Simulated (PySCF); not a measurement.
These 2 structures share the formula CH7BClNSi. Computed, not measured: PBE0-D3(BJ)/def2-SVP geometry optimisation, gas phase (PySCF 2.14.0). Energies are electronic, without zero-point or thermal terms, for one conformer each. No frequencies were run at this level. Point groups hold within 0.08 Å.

Question: Order them by energy at this level, lowest first, and give relative energies in kcal/mol.
A. `[NH2:1][BH:2][CH2:3][SiH2:4][Cl:5]` with N1–B2–C3–Si4 -83°, B2–C3–Si4–Cl5 -52°
B. `[NH2:1][B:2]([Cl:3])[CH2:4][SiH3:5]` with N1–B2–C4–Si5 -100°

Answer: B (0.0), A (1.3).

Neighbours under 2.5 kcal/mol apart (NB(Cl)C[SiH3] and NBC[SiH2]Cl) can change places with a better method, another conformer or zero-point energy.

```csv
SMILES,E (Eh),E rel (kcal/mol),dipole (D),point group,"A, B, C (MHz)"
NB(Cl)C[SiH3],-870.98123,0.0,2.75,C1,"4324, 1746, 1395"
NBC[SiH2]Cl,-870.97921,1.3,3.10,C1,"4884, 1655, 1421"
```

How do the relative energies change in single points at B3LYP/pcSseg-2 (no added dispersion term) on the same geometries?

```
       SMILES  PBE0-D3(BJ)/def2-SVP (kcal/mol)  B3LYP/pcSseg-2 (kcal/mol)  shift
NB(Cl)C[SiH3]                              0.0                        2.1   +2.1
  NBC[SiH2]Cl                              1.3                        0.0   -1.3
```

Each column counts from its own lowest isomer. NBC[SiH2]Cl becomes the lowest; the largest shift is 2.1 kcal/mol.

As an exercise, what shares would exp(−E/RT) give at 500 K from these electronic energies alone (no entropy, no degeneracies)?

RT = 0.994 kcal/mol: NB(Cl)C[SiH3] 78.2 %, NBC[SiH2]Cl 21.8 %.

Wall time of the runs with 12 atoms in the input: B3LYP/pcSseg-2 NMR shielding (2 runs), 33 to 39 s each; PBE0-D3(BJ)/def2-SVP geometry optimisation (2 runs), 38 to 47 s each. They ran on one thread of Arm Neoverse V1 or Arm Neoverse V2. This isn't a like-for-like benchmark. The hosts were shared with other jobs, which can slow a run.
